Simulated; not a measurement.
Values are calculated unless marked as measured or tabulated.
Problem. Isoelectronic series with 18 electrons, all held in the configuration [Ar], which need not be the ground one along the series. Level of theory: scalar-relativistic Kohn-Sham, PBE, spin-polarised, spherical densities, point nucleus (a radial shooting solver on a logarithmic mesh with Libxc functionals). Total energies (hartree) and mean radii <r> (bohr):

| ion | E (hartree) | 3p | 3s |
|---|---|---|---|
| Ar | -529.22987 | 1.664 | 1.406 |
| Fe8+ | -1251.91446 | 0.7594 | 0.7473 |
| Se16+ | -2300.81061 | 0.5039 | 0.5102 |
| Mo24+ | -3685.58776 | 0.3774 | 0.3861 |
| Ce40+ | -7522.7532 | 0.2499 | 0.2564 |
| Dy48+ | -10017.7137 | 0.2130 | 0.2177 |
| W56+ | -12936.5745 | 0.1850 | 0.1878 |
| Pb64+ | -16321.2467 | 0.1630 | 0.1639 |
| Th72+ | -20228.7114 | 0.1453 | 0.1441 |
| Cf80+ | -24739.5656 | 0.1305 | 0.1273 |
| Sg88+ | -29974.8852 | 0.1181 | 0.1125 |
| Fl96+ | -36134.3484 | 0.1075 | 0.09916 |

Estimate the row of Sn32+.

Solution. E (hartree) -5420.08960; 3p 0.3011; 3s 0.3092.

Timing: 13 timed runs behind this took 0.1 to 0.13 s of wall time each (median 0.11 s), on one thread (processor not recorded).
